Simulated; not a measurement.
The numbers below are computed, except where a source is named.
H I, 1 electrons, occupied as 1s1.

Level of theory: scalar-relativistic Kohn-Sham, PBE, spin-polarised, spherical densities, point nucleus; open shells are filled with parallel spins first (a radial shooting solver on a logarithmic mesh with Libxc functionals).

Energy parts (Ry):
part                    energy
total                 -0.99999
kinetic                0.98966
electron-nucleus      -1.98838
Hartree                0.61366
exchange-correlation  -0.61494

Orbitals (lengths in bohr, moments of r in powers of bohr):
| orbital | occ. | eigenvalue (Ry) | <1/r> |
|---|---|---|---|
| 1s up | 1 | -0.55819 | 0.9942 |

The highest occupied level is 1s up at -7.595 eV. Summed over all electrons, <r^2> = 3.238 bohr^2, which gives a Langevin (diamagnetic) susceptibility term of -2.56 x 10^-6 cm^3/mol. Spin moment in Bohr magnetons: 1. The density falls to 0.001 e/bohr^3 at r = 2.91 bohr.

Time and hardware: the run behind this took 0.03 s on one thread (processor not recorded).
